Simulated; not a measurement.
Geometry optimisation, RKS B3LYP-D4/def2-SVP.

Input:

```yaml
crystal:
  periodic: [false, false, false]
  atoms:
    - { symbol: Zr, position_ang: [0.0, 0.0, 0.0] }
    - { symbol: Cl, position_ang: [0.0, 0.0, 2.87] }
    - { symbol: F, position_ang: [1.8671, 0.0, -0.6593] }
    - { symbol: F, position_ang: [-0.9326, 1.6157, -0.6593] }
    - { symbol: F, position_ang: [-0.9326, -1.6157, -0.6593] }
    - { symbol: P, position_ang: [-2.7236, 0.0, 0.905] }
    - { symbol: H, position_ang: [-3.49, -0.8853, 0.1017] }
    - { symbol: H, position_ang: [-2.7734, -0.4268, 2.2584] }
    - { symbol: H, position_ang: [-1.5959, 0.0, 2.2734] }
basis:
  gaussian: { orbitals: def2-SVP }
hamiltonian:
  xc: b3lyp
  dispersion: d4
relax:
  f_tol: 0.15
  max_steps: 25
  restrain:
    - { distance: [0, 5], at: 2.57, k: 30.0 }
    - { distance: [8, 1], at: 1.37, k: 30.0 }
    - { distance: [0, 1], at: 3.72, k: 30.0 }
    - { distance: [8, 5], at: 2.62, k: 30.0 }
```

Run as:

```bash
$ dft run input.yaml --threads 4 --pin off --max-ram 5120MiB --backend cpu --events-out ev --progress --plain --runs-dir out
```

Question: Where does it end, and by what steps?

Answer: It did not converge within its limit. The restraints hold the end off the free minimum; the threshold counts their pulls, which the force column leaves out. Restrained pairs: Zr1–P6 (2.87 → 2.59 Å), Cl2–H9 (1.70 → 1.34 Å), Zr1–Cl2 (2.87 → 3.72 Å), P6–H9 (1.77 → 2.62 Å). After 24 steps the energy has fallen by 2.790 eV (the restraints' own energy left out); F3 moved furthest, 1.70 Å.

```csv
step,energy less start (eV),largest force component (eV/Å),accepted
0,0.0000,2.938,yes
1,-0.2119,2.226,yes
2,-0.2349,3.169,yes
3,-0.6739,2.905,yes
4,-1.4086,1.660,yes
5,-1.8241,0.995,yes
6,-2.1310,0.991,yes
7,-2.2917,1.048,yes
8,-2.3745,1.212,yes
9,-2.4204,1.343,yes
10,-2.4726,1.366,yes
11,-2.5231,1.481,yes
12,-2.5700,1.336,yes
13,-2.6104,1.189,yes
14,-2.6334,1.101,yes
15,-2.6498,0.998,yes
16,-2.6709,1.012,yes
17,-2.6712,1.338,no
18,-2.6882,1.077,yes
19,-2.7073,1.075,yes
20,-2.7339,1.098,yes
21,-2.7641,1.116,yes
22,-2.7448,1.577,no
23,-2.7857,1.056,yes
24,-2.7896,1.126,yes
```

```xyz
9
Properties=species:S:1:pos:R:3
Zr -0.562 -0.159 -0.348
Cl 0.121 1.123 3.075
F 0.974 -1.007 0.381
F -0.435 1.703 -0.724
F -1.020 -1.064 -1.955
P -2.565 -0.422 1.266
H -3.551 -0.549 0.239
H -2.342 -1.827 1.418
H -1.201 0.890 3.079
```

Time of the run: 71 s on 4 threads of Arm Neoverse V1, on a shared host, peak memory 0.34 GiB.
